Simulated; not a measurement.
Results of a calculation; reference values are marked as such.
The mean radii <r> (bohr) of the occupied orbitals of an atom or ion are listed with their occupations. Code: a radial shooting solver on a logarithmic mesh with Libxc functionals. Model: scalar-relativistic Kohn-Sham, r2SCAN, spin-polarised, spherical densities, finite nucleus; meta-GGA in the generalised Kohn-Sham scheme; Fermi nuclear charge, rms radius of each element as measured or else 0.836 A^(1/3) + 0.57 fm.

| orbital | occ. | <r> |
|---|---|---|
| 1s | 2 | 0.01457 |
| 2s | 2 | 0.06120 |
| 2p | 6 | 0.05641 |
| 3s | 2 | 0.1568 |
| 3p | 6 | 0.1597 |
| 3d | 10 | 0.1449 |
| 4s | 2 | 0.3237 |
| 4p | 6 | 0.3394 |
| 4d | 10 | 0.3406 |

Name the element and its charge. Open shells, if any, are filled with parallel spins first.

Answer. Z = 88, radium, charge +42: Ra42+ in [Kr] 4d10. The 1s radius gives Z: for a bare nucleus <r> = (2 gamma + 1)/(2Z) with gamma = sqrt(1 - (Z/c)^2), 0.01439 bohr for Z = 88, and screening makes it slightly larger (0.01457 here). The occupations add up to 46, and the charge is Z minus that.

Timing: the run behind this took 0.21 s of wall time on one thread (processor not recorded).
